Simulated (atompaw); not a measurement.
# Logarithmic derivatives: Zr (Z = 40), PAW (atompaw)

* Element: zirconium (Zr)
* Generator: atompaw 4.2.0.5
* Type: PAW
* Functional: PBE
* Relativity: scalar-relativistic
* Frozen core: [Kr]
* Valence charge: 4
* Reference configuration: 4d2.5 5s1.5 5p0
* Partial waves: 5s (bound): rc 2.60 bohr; 5s channel at 3.4 Ry: rc 3.00 bohr; 5p (bound, empty): rc 3.00 bohr; 5p channel at 0.55 Ry: rc 3.00 bohr; 4d (bound): rc 2.55 bohr; 4d channel at 4.95 Ry: rc 3.00 bohr
* Local potential: troulliermartins scheme with l = 3 at 0 Ry, radius 2.20 bohr
* Core correction: smooth core density matched at 2.95 bohr
* Augmentation charge: besselshape compensation charge, radius 2.65 bohr; PAW radius 3.00 bohr; waves and projectors: custom polynom2 7 10 vanderbiltortho

The phase is arctan(r·u′/u) with u = r·R(r), unwrapped; energies in Ry, scanned from -2 to 5 Ry. A pole is an energy at which the radial function vanishes at the test radius. The pseudo phase is shifted by a multiple of π to meet the all-electron one at the reference energy, and phase errors are pseudo minus all-electron; the curves can meet again beyond the range given. Levels narrower than the energy grid can be missing from the lists of poles. Where the grid stepped over a known ghost or core level, its pole and its step of π were put in at the level’s energy.

```
channel  radius (bohr)  reference energy (Ry)  poles, all-electron  poles, pseudo  unbroken range about the reference energy with phases within 0.05 rad  phase error 1 Ry above the reference energy (rad)
      s           3.02                  -0.30                 1.72    -1.91, 1.71                                                            -1.8 to 4.4                                             -0.002
      p           3.02                  -0.10                 2.72    -1.35, 2.61                                                            -1.2 to 3.2                                             +0.000
      d           3.02                  -0.21           0.20, 4.60     0.22, 4.61                                                              below 1.1                                             +0.027
```

Note: ghost states, extra bound levels that the all-electron valence spectrum of the same l lacks: s at -25.9 eV, p at -18.6 eV. A true bound ghost makes a file unfit for plane-wave use.

Phases in the s channel:

| E (Ry) | all-electron | pseudo |
| --- | --- | --- |
| -2.00 | 1.285 | 4.402 |
| -1.76 | 1.256 | 1.264 |
| -1.52 | 1.218 | 1.219 |
| -1.28 | 1.166 | 1.166 |
| -1.04 | 1.089 | 1.088 |
| -0.80 | 0.965 | 0.964 |
| -0.56 | 0.740 | 0.739 |
| -0.32 | 0.290 | 0.290 |
| -0.08 | -0.408 | -0.408 |
| 0.16 | -0.926 | -0.927 |
| 0.40 | -1.188 | -1.190 |
| 0.64 | -1.329 | -1.331 |
| 0.88 | -1.416 | -1.418 |
| 1.12 | -1.475 | -1.478 |
| 1.36 | -1.520 | -1.522 |
| 1.60 | -1.555 | -1.557 |
| 1.84 | -1.585 | -1.587 |
| 2.08 | -1.611 | -1.613 |
| 2.32 | -1.637 | -1.638 |
| 2.56 | -1.661 | -1.663 |
| 2.80 | -1.688 | -1.688 |
| 3.04 | -1.716 | -1.716 |
| 3.28 | -1.749 | -1.750 |
| 3.52 | -1.790 | -1.790 |
| 3.76 | -1.845 | -1.846 |
| 4.00 | -1.922 | -1.927 |
| 4.24 | -2.046 | -2.066 |
| 4.48 | -2.271 | -2.349 |
| 4.72 | -2.734 | -3.010 |
| 4.96 | -3.465 | -3.838 |

Timing: the atompaw run behind this took 7.7 s on one thread (processor not recorded).
